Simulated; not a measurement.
The fermium ion Fm3+, configuration [Rn] 5f9 6d2 (not the ground configuration). All-electron calculation, scalar-relativistic Kohn-Sham, SCAN, spin-unpolarised, spherical densities, finite nucleus; meta-GGA in the generalised Kohn-Sham scheme; Fermi nuclear charge, rms radius 5.89 fm (estimated from 0.836 A^(1/3) + 0.57 fm). Program: a radial shooting solver on a logarithmic mesh with Libxc functionals.

X-ray form factor f0, the Fourier transform of the density (f0(0) = 97):

sin(theta)/lambda (1/angstrom)  f0 (electrons)
0.05                                    96.040
0.1                                     93.357
0.15                                    89.446
0.2                                     84.878
0.25                                    80.127
0.3                                     75.508
0.4                                     67.239
0.5                                     60.404
0.6                                     54.744
0.8                                     45.846
1                                       39.179
1.25                                    32.869
1.5                                     27.858
2                                       20.259

Timing: the calculation behind this took 0.25 s on one thread (processor not recorded).
